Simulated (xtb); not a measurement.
Input for xtb:
```
$ xtb mol.xyz --gfn 2 --hess --json

# file mol.xyz
4

Si     0.06685327    -0.42675674     0.00274181
O     -0.16591088     1.05908930    -0.00680439
H     -0.98465592    -1.43401683    -0.00031696
H      1.37599714    -1.06410322     0.01636676
```

### Question
What does this run give for the HOMO-LUMO gap, partial charges in atom order, harmonic frequencies (imaginary ones negative), zero-point energy, total energy, dipole moment?

### Answer

The HOMO-LUMO gap comes out as 4.76 eV, the partial charges in atom order is Si1 0.47, O2 -0.36, H3 -0.06, H4 -0.06 and the harmonic frequencies (imaginary ones negative) is 582, 673, 874, 1400, 2279, 2357 cm⁻¹. The zero-point energy is 11.7 kcal/mol. The total energy comes out as -6.8697 Eh. The dipole moment is 3.77 D.
